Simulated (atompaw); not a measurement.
LDA (PW92) PAW (atompaw) dataset for holmium, scalar-relativistic all-electron reference.

Ho, PAW, made with atompaw 4.2.0.5 (LDA (PW92), scalar-relativistic). Core [Kr] 4d10 4f10, reference 5s2 5p6 5d1 6s1 6p1. Waves: 5s (bound): rc 1.70 bohr; 6s (bound): rc 3.00 bohr; 5p (bound): rc 2.40 bohr; 6p (bound): rc 2.30 bohr; 5d (bound): rc 3.00 bohr; 5d channel at 1.65 Ry: rc 3.00 bohr. Local part: troulliermartins scheme with l = 3 at 0.5 Ry, radius 2.20 bohr. Core correction: smooth core density matched at 2.25 bohr. Augmentation charge: sinc compensation charge, radius 2.45 bohr; PAW radius 3.00 bohr; waves and projectors: custom rrkj gramschmidtortho.

All-electron outer shells of the reference configuration (LDA (PW92), scalar-relativistic, ld1.x):

| shell | level (eV) | outermost node (bohr) | outermost maximum (bohr) |
| --- | --- | --- | --- |
| 4d | -167.54 | 0.25 | 0.52 |
| 5s | -55.94 | 0.61 | 1.13 |
| 5p | -30.63 | 0.66 | 1.28 |
| 4f | -10.94 | – | 0.52 |
| 6s | -5.30 | 1.51 | 3.14 |
| 5d | -3.46 | 0.74 | 1.88 |
| 6p | -2.02 | 1.83 | 4.30 |

(1) Does the generator finish with these settings?

## Answers

(1) No. atompaw 4.2.0.5 stopped with "atompaw: The overlap operator has at least one negative eigenvalue!": the overlap operator built from these waves and projectors is not positive definite.

Run time: the atompaw run behind this lasted 7.2 s of wall time on one thread (processor not recorded).
